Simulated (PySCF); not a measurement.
# Cost of excited-state runs on SMILES CO[C@@H]1CC12C=CC=C2, [C$_{8}$H$_{10}$O]+, doublet, charge +1

Geometry (Å), atoms numbered from 1 in this order:
```xyz
19

C     2.421    1.043   -0.692
O     1.548   -0.046   -0.914
C     1.059   -0.707    0.134
C     0.203   -1.886   -0.075
C    -0.589   -0.647    0.257
C    -1.319    0.153   -0.768
C    -2.228    0.939   -0.125
C    -2.135    0.693    1.268
C    -1.141   -0.265    1.504
H     3.126    0.840    0.117
H     2.957    1.200   -1.627
H     1.851    1.948   -0.455
H     1.555   -0.568    1.092
H     0.227   -2.662    0.676
H     0.100   -2.237   -1.093
H    -1.130    0.085   -1.823
H    -2.911    1.630   -0.582
H    -2.753    1.146    2.022
H    -0.851   -0.650    2.465
```

Total charge +1.

PySCF with density fitting, on 1 thread of an Arm Neoverse V1, shared host. Command: `OMP_NUM_THREADS=1 python excited_run.py task.json out`

(1) How long does each of these runs take, and how much memory?
- open-shell absorption, PBE0/def2-SVP; 15 states; full response; IEF-PCM methanol
- open-shell absorption, PBE0/def2-SVP; 10 states; full response

Results:

(1) 
```tsv
run	level	basis functions	wall time	peak memory (GiB)
open-shell absorption	PBE0/def2-SVP	176	100 s	0.89
open-shell absorption	PBE0/def2-SVP	176	84 s	0.7
```
Times from a shared host are rough.
